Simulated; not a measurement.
Species: C$_{5}$H$_{6}$S, charge 0, singlet. C5H6S (SMILES c1cscc1C).
B3LYP-D3(BJ)/def2-TZVP minimum from the program:
```xyz
12

C     -2.4115    -0.5454     0.1301
C     -0.9410    -0.2649     0.0552
C      0.0663    -1.2765     0.1070
C      1.3328    -0.7796     0.0206
S      1.3283     0.9325    -0.1257
C     -0.3904     0.9800    -0.0704
H     -2.9927     0.3745     0.0714
H     -2.7303    -1.1976    -0.6867
H     -2.6697    -1.0476     1.0656
H     -0.1525    -2.3310     0.2048
H      2.2633    -1.3226     0.0349
H     -0.9085     1.9233    -0.1332
```

Property: enthalpy of formation at 298 K (by atomisation, with harmonic B3LYP-D3(BJ) thermal terms and the atoms' measured values of the G2/97 table; no spin-orbit terms), in kcal/mol. Radicals and triplets start from unrestricted determinants; spin-orbit coupling is neglected. CBS(X,Y): correlation extrapolated as X^-3, Hartree-Fock from the larger set. The functionals are non-relativistic, so their misses hold any scalar relativity. 'core' is core correlation in cc-pwCVTZ (1s frozen past Ne), 'X2C' scalar relativity in cc-pVTZ-DK, both at CCSD(T). The restricted determinant of C5H6S (Cc1ccsc1, singlet) is unstable towards broken spin symmetry in at least one set run.

Measured: 19.7 kcal/mol, 82.5 kJ/mol (CRC Handbook, as tabulated in the package chemicals); atomic spin-orbit terms, which the calculations lack, would raise the computed values.

How far off this value is PBE/def2-TZVPD, in which direction, and which of these levels come nearer: r2SCAN/def2-TZVPD, B3LYP/def2-TZVPD, PBE0/def2-TZVPD, wB97M-V/def2-TZVPD, CCSD(T)/CBS(cc-pV(T+d)Z,cc-pV(Q+d)Z) + core + X2C?

PBE gives -16.9 kcal/mol, 36.6 kcal/mol below it. Errors of the others: r2SCAN/def2-TZVPD -7.0; B3LYP/def2-TZVPD 13.2; PBE0/def2-TZVPD -13.2; wB97M-V/def2-TZVPD -2.6; CCSD(T)/CBS(cc-pV(T+d)Z,cc-pV(Q+d)Z) + core + X2C -1.8 kcal/mol. Nearer than PBE: r2SCAN/def2-TZVPD, B3LYP/def2-TZVPD, PBE0/def2-TZVPD, wB97M-V/def2-TZVPD, CCSD(T)/CBS(cc-pV(T+d)Z,cc-pV(Q+d)Z) + core + X2C.
